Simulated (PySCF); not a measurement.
Job file and geometry (Å, from GFN2-xTB) of an NMR shielding run on SMILES C[C@@H]1C[NH][GeH2][SiH2]1, C$_{3}$H$_{11}$GeNSi, PySCF, GIAO PBE0/pcSseg-1 NMR shielding, non-relativistic, gas phase; density fitting, a coarse starting grid and PySCF grid level 2 are the driver's defaults:

```
$ OMP_NUM_THREADS=1 python probes_run.py task.json out

{"job": {"kind": "nmr", "xc": "PBE0", "basis": "pcSseg-1"}, "charge": 0, "multiplicity": 1}
C     -2.187391    -0.132784    -0.100292
C     -0.704317    -0.164299    -0.444366
C      0.068218    -1.081114     0.526732
N      1.500063    -1.126249     0.295502
Ge     2.219274     0.582641     0.206488
Si     0.166535     1.543328    -0.404502
H     -2.612125    -1.136065    -0.128789
H     -2.734187     0.488387    -0.806536
H     -2.340492     0.269537     0.899178
H     -0.593267    -0.587158    -1.451455
H     -0.085486    -0.712932     1.547854
H     -0.336448    -2.097653     0.481691
H      1.705346    -1.703377    -0.510074
H      3.460444     0.443739    -0.645565
H      2.762449     0.821440     1.602881
H     -0.417560     2.399162     0.630897
H      0.121948     2.205425    -1.709553
```

Problem. Write the output of this run.

Solution. 
```
coarse grid: 61680 points
cycle   1  E = -2541.2507357472  dE = -1.568e-01  |g| = 9.351e-01  |ddm| = 3.752e+00
cycle   2  E = -2541.1760231109  dE =  7.471e-02  |g| = 1.054e+00  |ddm| = 1.322e+00
cycle   3  E = -2541.3296490573  dE = -1.536e-01  |g| = 1.712e-01  |ddm| = 9.810e-01
cycle   4  E = -2541.3357468108  dE = -6.098e-03  |g| = 6.142e-02  |ddm| = 2.064e-01
cycle   5  E = -2541.3363918887  dE = -6.451e-04  |g| = 1.034e-02  |ddm| = 6.800e-02
cycle   6  E = -2541.3364169811  dE = -2.509e-05  |g| = 3.347e-03  |ddm| = 1.540e-02
cycle   7  E = -2541.3364195483  dE = -2.567e-06  |g| = 8.051e-04  |ddm| = 3.532e-03
final grid: 128672 points
cycle   8  E = -2541.3364410292  dE =  1.136e-08  |g| = 1.014e-03  |ddm| = 2.519e-03
cycle   9  E = -2541.3364408601  dE =  1.691e-07  |g| = 1.398e-03  |ddm| = 2.202e-03
cycle  10  E = -2541.3364412563  dE = -3.962e-07  |g| = 9.048e-05  |ddm| = 1.191e-03
cycle  11  E = -2541.3364412584  dE = -2.102e-09  |g| = 2.908e-05  |ddm| = 1.511e-04
cycle  12  E = -2541.3364412586  dE = -1.569e-10  |g| = 2.973e-06  |ddm| = 2.477e-05
converged SCF energy = -2541.3364412586

GIAO shielding tensors (ppm)
atom      isotropic    diamagn.    paramagn.     s11        s22        s33       span
  0 C      170.647     244.982     -74.335    159.313    165.376    187.251     27.939
  1 C      150.885     253.038    -102.153    127.941    150.497    174.218     46.277
  2 C      127.492     246.261    -118.770     90.231    135.110    157.133     66.902
  3 N      233.827     325.334     -91.508    193.775    222.051    285.653     91.879
  4 Ge    1451.413    2758.536   -1307.123   1258.981   1416.654   1678.604    419.623
  5 Si     412.678     880.848    -468.170    375.363    393.850    468.821     93.459
  6 H       30.293      29.187       1.106     25.091     27.850     37.938     12.846
  7 H       30.049      28.639       1.410     24.527     28.122     37.498     12.972
  8 H       30.791      29.766       1.025     26.365     28.998     37.010     10.645
  9 H       30.727      33.306      -2.579     27.092     29.115     35.973      8.881
 10 H       29.670      32.044      -2.374     24.125     29.370     35.513     11.388
 11 H       28.336      31.217      -2.881     22.392     28.433     34.183     11.791
 12 H       31.799      34.288      -2.489     22.401     29.481     43.514     21.113
 13 H       26.855      29.367      -2.512     20.238     21.921     38.406     18.167
 14 H       26.991      29.321      -2.330     19.884     21.744     39.345     19.461
 15 H       28.162      29.145      -0.983     24.396     25.818     34.272      9.877
 16 H       27.909      29.005      -1.095     24.351     25.054     34.323      9.973
```

Relativistic effects, spin–orbit coupling among them, are left out; they matter for Ge and for the light atoms bonded to it.

Size and cost of the density-fitted run: 188 basis functions, 31 s wall time on 1 thread of an Arm Neoverse V2, shared host; peak memory 0.78 GiB.
